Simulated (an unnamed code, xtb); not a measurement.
System: C₄H₈N (charge 0, doublet). It need not be the lowest isomer of its formula. 
Structure (B3LYP-D3(BJ)/def2-TZVP (unnamed code) minimum search):
SMILES: C1C([NH])CC1
```xyz
13

C     -1.4797     0.2249     0.2610
C     -0.5610    -1.0190     0.1979
C      0.6640    -0.0828     0.2497
C     -0.2834     1.1057    -0.1700
N      1.7601    -0.3669    -0.6019
H     -1.7959     0.4481     1.2803
H     -2.3548     0.2338    -0.3866
H     -0.6063    -1.5134    -0.7729
H     -0.6584    -1.7652     0.9855
H      0.9935     0.0891     1.2849
H     -0.1285     2.0610     0.3292
H     -0.2507     1.2494    -1.2498
H      2.4410     0.3931    -0.4893
```
Charge 0, spin multiplicity 2.

Harmonic wavenumbers from GFN2-xTB (xtb, at its own minimum), cm⁻¹: 74, 121, 327, 417, 644, 796, 815, 860, 948, 977, 1014, 1038, 1056, 1125, 1169, 1176, 1190, 1210, 1235, 1244, 1250, 1341, 1450, 1455, 1482, 2769, 3002, 3014, 3016, 3020, 3033, 3043, 3327.

### Question
Give the harmonic wavenumbers at B3LYP-D3(BJ)/def2-TZVP (unnamed code, finite differences of forces, unscaled).

### Answer
152, 251, 353, 440, 613, 764, 785, 867, 921, 931, 973, 983, 1061, 1116, 1187, 1197, 1218, 1253, 1263, 1267, 1272, 1388, 1478, 1488, 1509, 2955, 3060, 3061, 3065, 3102, 3114, 3125, 3364 cm⁻¹. Zero-point energy 70.9 kcal/mol.

### Question
From these and the geometry, give the ideal-gas thermochemistry at 298.15 K and 1 atm (rigid rotor, harmonic oscillator).

### Answer
Point group C1, rotational symmetry number 1. Rotational constants 10.06, 4.534, 3.54 GHz. S(trans) 38.66, S(rot) 25.10, S(vib) 8.29, S(elec, spin only) 1.38, S 73.4 cal/(mol K). H(298) - H(0) 3.94 kcal/mol; G - E(el) 52.9 kcal/mol.
